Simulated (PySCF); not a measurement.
The numbers are results of B3LYP-D3(BJ)/def2-TZVP // BP86-D3(BJ)/def2-SVP in PySCF, not measurements. Isolated molecules, 0 K electronic values unless said otherwise. One relaxed conformer stands for a flexible species; it need not be the lowest. B3LYP has the VWN-RPA correlation part, as in Gaussian. 

Reference species: [Hf(OH)2(OCH3)2] (neutral, multiplicity 1).

The HOMO–LUMO gap is 7.17 eV, the coordination number is 4 and the HOMO is -7.34 eV. The LUMO is -0.17 eV.

Changed species: [Hf(OCH3)4] (4 of 4 OH replaced by OCH3; the reference has 2 of 4 OH replaced by OCH3).

Question: Predict the effect on the HOMO–LUMO gap, coordination number, HOMO and LUMO.

Answer: the HOMO–LUMO gap rises by 0.04 eV, to 7.21 eV; the coordination number is nearly the same; the HOMO increases by 0.06 eV, to -7.28 eV; the LUMO increases by 0.10 eV, to -0.07 eV.
